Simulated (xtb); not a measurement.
Intended: F₃Lu (SMILES [F][Lu]([F])[F]), singlet, at a GFN2-xTB geometry (such geometries of metal compounds can be far from the true shape), GFN2-xTB in xtb.

Here is a job for xtb.
```
$ xtb mol.xyz --gfn 2 --chrg 0 --uhf 0 --json

# file mol.xyz
4
Lu    0.00000000   -0.00000000    0.00000000
F    -1.59775730   -0.97463938    0.04652633
F     0.01247464    1.74527346   -0.67733296
F     1.58528266   -0.77063408    0.63080664
```

What the program printed (banner, timings and long lists left out):

```
########################################################################
[ERROR] Program stopped due to fatal error
-2- reading geometry input 'mol.xyz' failed
-1- Error: Atom number missmatch in xyz file
 --> mol.xyz:1:1
  |
1 | 4
  | ^ found 3 atoms in input
  |
########################################################################
```

Question: Why isn't this the intended calculation, and what should change?

Answer: The XYZ file lacks its comment line. The program stops before any SCF cycle: `-1- Error: Atom number missmatch in xyz file`. Mend: add the second line.
```diff
 4
+
```
The mended run converges to -15.41021 Eh.
